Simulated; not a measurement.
Neutral niobium, 41 electrons, occupied as [Kr] 4d3 5s1 5d1 (not the ground configuration). Method: Dirac Kohn-Sham, LDA (Slater exchange, Perdew-Wang correlation), spin-unpolarised, spherical densities, finite nucleus; open shells fill j = l - 1/2 first; Fermi nuclear charge, rms radius 4.324 fm; computed with a radial shooting solver on a logarithmic mesh with Libxc functionals.

Normalised radial functions P(r) = r R(r) (large component), r in bohr:

```
   r/bohr * 4p1/2, o 5d5/2 (the largest magnitude, 0.938, reaches the edge; | marks zero, & curves that meet)
 0.002333                             &
 0.003801                             &
 0.006193                             &
  0.01009                             o*
   0.0163                             o *
  0.02656                             o   *
  0.04327                             o      *
  0.07048                             o         *
   0.1148                             |o     *
   0.1856                         *   |o
   0.3023              *              | o
   0.4924                         *   o
   0.8022                           o |                     *
    1.307                          o  |                          *
    2.112                           o |          *
     3.44                             | *o
    5.605                             *      o
     9.13                             *         o
    14.87                             *     o
    24.04                             *o
```

4p1/2: eigenvalue -42.227 eV, 2 radial nodes at r = 0.162, 0.535 bohr, <r> = 1.27 bohr, 90 % of the charge inside 1.89 bohr. 5d5/2 (empty): eigenvalue -0.725 eV, 2 radial nodes at r = 0.549, 2.63 bohr, <r> = 10.1 bohr, 90 % of the charge inside 15.1 bohr.

The run behind this needed 0.1 s on one thread (processor not recorded).
